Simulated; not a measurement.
Problem. Species: Pu4+. Configuration: [Rn] 5f4. Method: Dirac Kohn-Sham, PBE, spin-unpolarised, spherical densities, point nucleus; open shells fill j = l - 1/2 first; computed with a radial shooting solver on a logarithmic mesh with Libxc functionals. Some entries of the table are withheld. Estimate them.

orbital,occ.,eigenvalue (hartree),<r^2> (bohr^2),<r> (bohr)
1s1/2,2,-4488.785,0.0002456,0.01320
2s1/2,2,-846.3997,0.003608,0.05462
2p1/2,2,-816.4730,0.002476,0.04412
2p3/2,4,-659.7381,0.003640,0.05464
3s1/2,2,-216.2826,0.02336,0.1424
3p1/2,2,-202.7377,0.02096,0.1336
3p3/2,4,-166.4151,0.02706,0.1525
3d3/2,4,(1),0.02024,0.1313
3d5/2,6,(2),0.02186,0.1369
4s1/2,2,-56.94859,0.1079,0.3089
4p1/2,2,-50.81794,0.1074,(3)
4p3/2,4,-41.24380,0.1344,(4)
4d3/2,4,-31.57342,0.1330,0.3398
4d5/2,6,-29.82630,0.1415,0.3507
4f5/2,6,-17.10636,0.1335,(5)
4f7/2,8,-16.64247,0.1376,(6)
5s1/2,2,-13.94625,0.4570,0.6393
5p1/2,2,-11.52965,0.4942,0.6634
5p3/2,4,-9.19946,0.6181,0.7422
5d3/2,4,-5.67086,0.7707,0.8241
5d5/2,6,-5.32201,0.8225,0.8514
6s1/2,2,-3.27290,2.127,1.382
6p1/2,2,-2.54239,2.586,1.521
6p3/2,4,-2.12339,3.306,1.721
5f5/2,4,-1.59018,1.771,1.220
5f7/2,0,-1.54490,1.848,1.246

Solution. 
(1) 3d3/2 eigenvalue (hartree): -145.2667
(2) 3d5/2 eigenvalue (hartree): -137.9935
(3) 4p1/2 <r> (bohr): 0.3069
(4) 4p3/2 <r> (bohr): 0.3440
(5) 4f5/2 <r> (bohr): 0.3379
(6) 4f7/2 <r> (bohr): 0.3433

Time and hardware: the calculation behind this took 0.19 s (wall time) on one thread (processor not recorded).
